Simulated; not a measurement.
Species: No LXXXVII. Configuration: [Ne] 3s2 3p4.

Method: Dirac Kohn-Sham, LB94 model potential, spin-unpolarised, spherical densities, finite nucleus; open shells fill j = l - 1/2 first; Fermi nuclear charge, rms radius 5.9 fm (estimated from 0.836 A^(1/3) + 0.57 fm); computed with a radial shooting solver on a logarithmic mesh with Libxc functionals.

Energy parts (hartree):
kinetic: 37263.7959
electron-nucleus: -65520.3896
Hartree: 2035.1944
(The LB94 potential has no energy functional, so no total or exchange-correlation energy is given.)

Orbitals (lengths in bohr, moments of r in powers of bohr):
| orbital | occ. | eigenvalue (hartree) | <r^4> | small-component weight |
|---|---|---|---|---|
| 1s1/2 | 2 | -5824.678 | 1.100e-07 | 1.63e-01 |
| 2s1/2 | 2 | -1378.214 | 0.00001352 | 3.98e-02 |
| 2p1/2 | 2 | -1349.646 | 7.367e-06 | 4.01e-02 |
| 2p3/2 | 4 | -1105.566 | 0.00001667 | 3.25e-02 |
| 3s1/2 | 2 | -547.5375 | 0.0003921 | 1.55e-02 |
| 3p1/2 | 2 | -536.8463 | 0.0003134 | 1.55e-02 |
| 3p3/2 | 2 | -470.5109 | 0.0005363 | 1.34e-02 |

The highest occupied level is 3p3/2 at -12803.3 eV. The electron density at the nucleus is 1.441e+07 e/bohr^3. The density falls to 0.001 e/bohr^3 at r = 0.40 bohr.

Run time: the run behind this took 0.06 s of wall time on one thread (processor not recorded).
